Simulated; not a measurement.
The thorium ion Th+ is in [Rn] 6d2 7s1. Calculated with a radial shooting solver on a logarithmic mesh with Libxc functionals: scalar-relativistic Kohn-Sham, r2SCAN, spin-polarised, spherical densities, finite nucleus; meta-GGA in the generalised Kohn-Sham scheme; Fermi nuclear charge, rms radius of each element as measured or else 0.836 A^(1/3) + 0.57 fm. Open shells are filled with parallel spins first. One electron is removed from 6p, 7s, 6s, 6d in turn, with full relaxation. Which removal costs least, and what does each cost?

Answer. 7s 12.623 eV; 6d 12.756 eV; 6p 33.843 eV; 6s 57.577 eV. The 7s electron leaves first. A further rearrangement lowers the ion to [Rn] 5f1 6d1, 12.258 eV above the parent.

Run times: 6 timed runs behind this took 0.22 to 0.27 s of wall time each (median 0.23 s), on one thread (processor not recorded).
